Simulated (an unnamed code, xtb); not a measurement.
**Two structures of CH4KNSi**

Structure I is a singlet given by its coordinates and structure II is a singlet given by its coordinates. Both are isolated molecules in the gas phase, relaxed with B3LYP-D3(BJ)/def2-SVP.

I (Å):

```xyz
8

C     0.9068    0.3308   -0.9115
K    -0.9842    2.0427    0.6161
N    -1.5370   -0.3701    0.3759
Si   -0.3509   -1.1767   -0.5195
H    -2.2726   -1.0231    0.6590
H     0.4417    1.1356   -1.5220
H     1.3497    0.7758    0.0065
H     1.7623   -0.0310   -1.5049
```

Close contacts (Å): C1–K2 2.97, C1–Si4 2.00, K2–N3 2.49, K2–Si4 3.47, N3–Si4 1.69, C1–H6 1.11, C1–H7 1.11, C1–H8 1.10, K2–H6 2.73, K2–H7 2.72, N3–H5 1.02.

II (Å):

```yaml
atoms:
  - { symbol: C, position_ang: [-1.4231, 0.4335, 0.7371] }
  - { symbol: K, position_ang: [-3.4394, -3.5382, -1.4824] }
  - { symbol: N, position_ang: [-3.4208, -1.7137, 0.2413] }
  - { symbol: Si, position_ang: [-1.9509, -1.1029, -0.3178] }
  - { symbol: H, position_ang: [-1.3004, 1.3206, 0.0892] }
  - { symbol: H, position_ang: [-2.1527, 0.6779, 1.5298] }
  - { symbol: H, position_ang: [-0.4401, 0.2548, 1.2098] }
  - { symbol: H, position_ang: [-3.8498, -1.2273, 1.0371] }
```

Close contacts (Å): C1–Si4 1.94, K2–N3 2.51, K2–Si4 3.08, N3–Si4 1.69, C1–H5 1.11, C1–H6 1.10, C1–H7 1.11, N3–H8 1.03.

Task: Which of the two would you expect CCSD(T)/def2-TZVP electronic energies to favour?

Result: Structure II; the calculation gives E(II) − E(I) = −5.30 kJ/mol.

How the difference moves with the method:

```csv
level,geometry,E(II) − E(I) (kJ/mol),departure from the last row (kJ/mol),"job, with rough time for the two"
B3LYP-D3(BJ)/def2-SVP,B3LYP-D3(BJ)/def2-SVP,−0.08,+5.22,"optimisation, 56 s"
HF/def2-TZVP,B3LYP-D3(BJ)/def2-SVP,−10.25,−4.95,part of the CCSD(T) run
MP2/def2-TZVP,B3LYP-D3(BJ)/def2-SVP,−6.56,−1.26,part of the CCSD(T) run
CCSD(T)/def2-TZVP,B3LYP-D3(BJ)/def2-SVP,−5.30,,"single point, 21 s"
```

B3LYP-D3(BJ)/def2-SVP finds them nearly level. The largest departure from CCSD(T)/def2-TZVP is that of B3LYP-D3(BJ)/def2-SVP, 5.22 kJ/mol. Levels run at GFN2-xTB geometries aren't shown.

With harmonic frequencies from B3LYP-D3(BJ)/def2-SVP (ideal gas, rigid rotor, one conformer each, 400 K, 1 atm): on the last row, ΔE + ΔZPE = −6.04 kJ/mol. A mode under 50 cm⁻¹ makes harmonic enthalpies and free energies unreliable, so none is given.

The correlated steps freeze 12 core orbitals; the last core shell of K is correlated, in a basis made for valence electrons. Run with the unnamed code; the last row on 2 threads of AMD EPYC 9R45 96-Core Processor (Zen 5) on a shared host.
